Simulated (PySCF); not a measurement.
C2H4O, charge +1, doublet, at a GFN2-xTB geometry (a state made from the parent by changing its charge; the spin is typed, not shown lowest); TPSS/6-31G in PySCF.

This input is right and runs as meant.

PySCF was given this input:
```python
from pyscf import gto, scf, dft

mol = gto.M(
    atom='''
C    -1.15110943    0.23921270   -0.18584482
C     0.27800061    0.18659637    0.16156808
O     1.16241718   -0.56293377    0.03566723
H    -1.35593587    1.07880166   -0.85921272
H    -1.77067800    0.39313300    0.70392760
H    -1.41843955   -0.70964302   -0.67282183
H     0.48436890    1.18632399    0.68842963
''',
    basis='6-31g',
    charge=1,
    spin=1,
    verbose=4,
)

mf = dft.UKS(mol)
mf.xc = 'tpss'
mf.kernel()
```

It converges to -153.43256 Eh.

Edit:
```diff
 mf = dft.UKS(mol)
-mf.xc = 'tpss'
+mf.xc = 'tpss,'
 mf.kernel()
```

Question: Predict the outcome of the edited job.

Answer: A comma was put behind the name, which keeps the exchange part alone. The run ends without an error, but with the wrong result: -152.68697 Eh against -153.43256 Eh for the correct input (467.9 kcal/mol). Signs: functional in use tpss, in place of tpss.

Edit:
```diff
 mf = dft.UKS(mol)
-mf.xc = 'tpss'
+mf.xc = ',tpss'
 mf.kernel()
```

Question: Predict the outcome of the edited job.

Answer: A comma was put ahead of the name, which keeps the correlation part alone. The run ends without an error, but with the wrong result: -134.06687 Eh against -153.43256 Eh for the correct input (19.37 Eh). Signs: functional in use ,tpss in place of tpss; <S^2> 0.75 in place of 0.76.
